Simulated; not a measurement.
Species: the holmium ion Ho+. Configuration: [Xe] 4f11 6s0.75 5f0.25 (fractional occupations, a model configuration).

All-electron calculation, scalar-relativistic Kohn-Sham, SCAN, spin-polarised, spherical densities, finite nucleus; open shells are filled with parallel spins first (spin-orbit coupling, left out, can overturn this in heavy ions); meta-GGA in the generalised Kohn-Sham scheme; Fermi nuclear charge, rms radius 5.2022 fm. Program: a radial shooting solver on a logarithmic mesh with Libxc functionals.

Energy parts (hartree):
| part | energy |
|---|---|
| total | -12616.8361 |
| kinetic | 13643.2640 |
| electron-nucleus | -30899.4081 |
| Hartree | 4910.6040 |
| exchange-correlation | -271.2959 |

Orbitals (lengths in bohr, moments of r in powers of bohr; r(max) is where P^2 peaks):
orbital,occ.,eigenvalue (hartree),r(max),<r>
1s up,1,-2042.309,0.01311,0.02074
1s down,1,-2042.309,0.01311,0.02074
2s up,1,-342.6961,0.07454,0.08805
2s down,1,-342.6935,0.07454,0.08805
2p up,3,-303.4820,0.06062,0.07806
2p down,3,-303.4800,0.06062,0.07806
3s up,1,-77.14793,0.2109,0.2296
3s down,1,-77.09415,0.2109,0.2294
3p up,3,-65.08083,0.2075,0.2287
3p down,3,-65.02508,0.2075,0.2286
3d up,5,-49.76758,0.1699,0.2080
3d down,5,-49.72212,0.1698,0.2079
4s up,1,-15.67141,0.4841,0.5186
4s down,1,-15.55258,0.4840,0.5189
4p up,3,-11.68073,0.5056,0.5496
4p down,3,-11.56308,0.5055,0.5502
4d up,5,-6.27951,0.5231,0.5962
4d down,5,-6.16111,0.5232,0.5974
4f up,7,-0.44141,0.5233,0.8340
4f down,4,-0.33095,0.5252,0.8644
5s up,1,-2.17725,1.126,1.272
5s down,1,-2.15834,1.135,1.283
5p up,3,-1.25780,1.294,1.516
5p down,3,-1.24122,1.310,1.517
5f up,0.25,-0.06360,10.72,11.57
6s up,0.75,-0.37526,3.144,3.550

The highest occupied level is 5f up at -1.731 eV. Spin moment in Bohr magnetons: 4. The spin density at the nucleus is 36.12 e/bohr^3 (1s 0.14, 2s -0.92, 3s -12.24, 4s 5.13, 5s 11.56, 6s 32.44).

Empty levels of this run are not shown, since the potential may be unsettled where no density lies.

Time and hardware: the run behind this took 0.45 s of wall time on one thread (processor not recorded).
